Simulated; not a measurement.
One start relaxed at several levels (unnamed code in def2-TZVP; correlated levels with the program's default frozen cores; the program runs unrestricted): Li(OH), multiplicity 3.

```xyz
3

Li    -0.8506    -0.7320    -0.6960
O      0.1297     0.1054     0.0845
H      0.7209     0.6266     0.6116
```
Charge 0, spin multiplicity 3.

CCSD(T) started from a stationary point reached with PBE0/def2-TZVP. Bonds are judged by distance (1.2 times the sum of covalent radii, 1.32 for bridging hydrogen, 1.5 where pieces are held stiffly; atoms across a flat four-ring of two O, N, S or halogen bridges, and doubly bridged s-block atoms, are not joined).

The multiplicity alone is fixed; the levels may sit in different spatial states.

```
level         first stationary point  lowering from it (kcal/mol)  final structure  point group  Li–O bonds (Å)  O–H bonds (Å)  lowest mode (cm⁻¹)  rough cost (core-s, shared machine)
------------  ----------------------  ---------------------------  ---------------  -----------  --------------  -------------  ------------------  -----------------------------------
PBE                          minimum                          0.0       same bonds           Cs           2.017          1.003                 346                                   20
r2SCAN                       minimum                          0.0       same bonds           Cs           2.023          0.988                 325                                   30
B3LYP (VWN5)                 minimum                          0.0       same bonds           Cs           2.001          0.990                 351                                   20
PBE0                         minimum                          0.0       same bonds           Cs           2.011          0.983                 347                                   30
CCSD(T)                      minimum                          0.0       same bonds           Cs           2.027          0.982                 337        90 (from a pre-relaxed start)
```

PBE: At this level the state lies 94.3 kcal/mol above the end found at multiplicity 1.
PBE, r2SCAN, B3LYP (VWN5), PBE0: At the end point <S²> = 2.00.
r2SCAN: At this level the state lies 91.9 kcal/mol above the end found at multiplicity 1.
B3LYP (VWN5): At this level the state lies 93.5 kcal/mol above the end found at multiplicity 1.
PBE0: At this level the state lies 90.2 kcal/mol above the end found at multiplicity 1.
CCSD(T): At this level the state lies 92.1 kcal/mol above the end found at multiplicity 1.
CCSD(T): At the end point <S²> of the reference = 2.01.
CCSD(T): Frozen core orbitals: 1, fewer than the noble-gas cores hold.
